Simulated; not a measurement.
A set of 12 reactions (redistribution), with CCSD(T)/CBS values in kJ/mol:

```csv
reaction,ΔE
`CO[SiH](O)O[SiH3]` + `O[SiH2]OCF` → `CO[SiH2]O[SiH3]` + `O[SiH2]OC(O)F`,138.7
`Cl[SiH2][S][GeH3]` + `F[SiH2]O[SiH](F)F` → `F[SiH](Cl)[S][GeH3]` + `F[SiH2]O[SiH2]F`,16.1
`C[SiH2]P` + `C[NH][Al]([F])[Cl]` → `C[SiH2][Al]([F])[Cl]` + `CNP`,129.8
`C=[CH][GeH2][SiH3]` + `C=C[Si](F)(F)F` → `F[Si](F)(F)[SiH3]` + `C=[CH][GeH2][CH]=C`,51.9
`CC[N](C)[Hf]([F])([F])[F]` + `[AlH2][SH]` → `[F][Hf]([F])([F])[SH]` + `CC[N](C)[AlH2]`,9.5
`COBC=O` + `C[SiH](N)Br` → `O=CBBr` + `CO[SiH](C)N`,72.5
`B[Si](F)(F)F` + `O[SiH](F)N[SiH2]F` → `B[Si](O)(F)F` + `F[SiH2]N[SiH](F)F`,-4.3
`[SiH3]B[CH2][SnH3]` + `OBCF` → `FC[BH][SnH3]` + `OCB[SiH3]`,269.1
`B[O][AlH][BH2]` + `C[SiH2][SiH](C)F` → `B[O][AlH][CH3]` + `B[SiH2][SiH](C)F`,-26.3
`[F][Al]([Cl])[SeH]` + `[OH][Ti]([OH])([OH])[F]` → `[F][Al]([F])[Cl]` + `[OH][Ti]([OH])([OH])[SeH]`,2.4
`[SiH3]B[CH2][SnH3]` + `C[SiH](F)Cl` → `C[SiH](F)B[SiH3]` + `Cl[CH2][SnH3]`,252.1
`F[SiH](Cl)S[SiH2]Cl` + `O[SiH2][S][GeH3]` → `O[SiH2]S[SiH2]Cl` + `F[SiH](Cl)[S][GeH3]`,-11.6
```

Calculated with an electronic-structure code (gas phase, PBE0-D4/def2-TZVP geometries, no zero-point term in ΔE). CCSD(T)/CBS adds triple-zeta CCSD(T) − MP2 to the extrapolated MP2 energy (def2 sets, frozen cores). This one scheme is used for every species. DFT in def2-TZVPP. B3LYP here is the variant with VWN-RPA as its local correlation; programs differ in this. def2 core potentials past Kr. For Br, Ge, Hf, Se, Sn, Ti outer-core shells are correlated without core-valence functions, which leaves a few kJ/mol of doubt a bond. Scalar relativity is left out up to krypton. Each species was taken in one conformer, which may not be the lowest.

(1) Give the mean, mean absolute and largest difference (level minus CCSD(T)/CBS, kJ/mol) for: r2SCAN-D4, B3LYP-D4, ωB97M-V, PBE, r2SCAN, PBE0, HF/def2-TZVPP, SCS-MP2/def2-TZVPP, CCSD/def2-TZVPP, CCSD(T)/def2-TZVPP, HF/def2-QZVPP, HF/CBS(def2), MP2/CBS(def2), CCSD/CBS(def2). (An estimate is asked.)

The largest T1 diagnostic in the set is 0.023, for `[OH][Ti]([OH])([OH])[F]` (customary mark 0.02).

CCSD(T)/CBS is a level of theory with its own doubt, and the functionals carry their triple-zeta basis error, so these figures describe this set and don't rank the functionals.

Results:

(1) The program gave:
| level | mean | mean absolute | largest |
| --- | --- | --- | --- |
| r2SCAN-D4 | -1.1 | 4.2 | 12.3 |
| B3LYP-D4 | -2.5 | 4.4 | -11.0 |
| ωB97M-V | -0.5 | 4.1 | 14.1 |
| PBE | -4.8 | 8.9 | -19.0 |
| r2SCAN | -1.2 | 4.4 | 12.9 |
| PBE0 | -2.4 | 6.6 | 16.8 |
| HF/def2-TZVPP | -0.2 | 8.2 | -24.6 |
| SCS-MP2/def2-TZVPP | 0.7 | 1.7 | 4.0 |
| CCSD/def2-TZVPP | 0.0 | 2.8 | 8.3 |
| CCSD(T)/def2-TZVPP | -0.5 | 1.5 | -4.7 |
| HF/def2-QZVPP | -0.2 | 8.2 | -23.9 |
| HF/CBS(def2) | -0.2 | 8.2 | -23.9 |
| MP2/CBS(def2) | 2.8 | 4.9 | 17.0 |
| CCSD/CBS(def2) | 0.5 | 2.0 | 5.8 |

Wall times of runs on species here (4 to 16 atoms): PBE0-D4/def2-TZVPP single point (46 runs), 1.1 to 8.5 s each on 2 to 4 threads, plus one NVIDIA H100 GPU for 5 of the runs; B3LYP-D4/def2-TZVPP single point (46 runs), 1.4 to 11 s each on 2 to 4 threads, plus one NVIDIA H100 GPU for 5 of the runs; wB97M-V/def2-TZVPP single point (46 runs), 3.5 to 30 s each on 2 to 4 threads, plus one NVIDIA H100 GPU for 5 of the runs; MP2/def2-QZVPP single point (43 runs), 3.3 to 52 s each on 2 to 4 threads, plus one NVIDIA H100 GPU for 6 of the runs; CCSD(T)/def2-QZVPP single point (2 runs), 37 to 59 s each on 2 to 4 threads; PBE0-D4/def2-TZVP vibrational analysis (34 runs), 12 s to 4.5 min each on 2 to 4 threads, plus one NVIDIA H100 GPU for one of the runs. They ran on various AMD EPYC, Arm Neoverse and Intel Xeon processors (where recorded). Some hosts and some GPUs were shared, and the program was a development build.
